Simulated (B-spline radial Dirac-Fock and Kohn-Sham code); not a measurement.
**Diagram lines of Rf⁶⁵⁺**

System: the Rf⁶⁵⁺ ion, [Kr] 4d3 (predicted ground configuration).

The computed values come from a radial B-spline solver: multi-electron Dirac-Fock with separately optimised hole states, Breit and Lamb-shift corrections added in first order. A line energy is the difference of two single-hole energies; the list is a selection of electric-dipole transitions between resolved j subshells. Electron correlation is not included.

```
 line  energy (eV)  wavelength (Å)
 K-N3     155972.4        0.079491
 K-N2     155381.1        0.079794
 K-M3     150979.5        0.082120
 K-M2     149222.3        0.083087
 K-L3     133951.9        0.092559
 K-L2     126839.5        0.097749
L1-N3      30129.4         0.41151
L1-N2      29538.1         0.41974
L2-N1      28329.0         0.43766
L1-M3      25136.5         0.49324
L2-M4      24798.3         0.49997
L1-M2      23379.4         0.53031
L2-M1      21938.5         0.56515
L3-N1      21216.6         0.58437
L3-M5      18012.2         0.68833
L3-M4      17686.0         0.70103
L3-M1      14826.1         0.83626
M1-N3       7194.5          1.7233
M1-N2       6603.2          1.8776
M2-N1       5946.1          2.0851
```
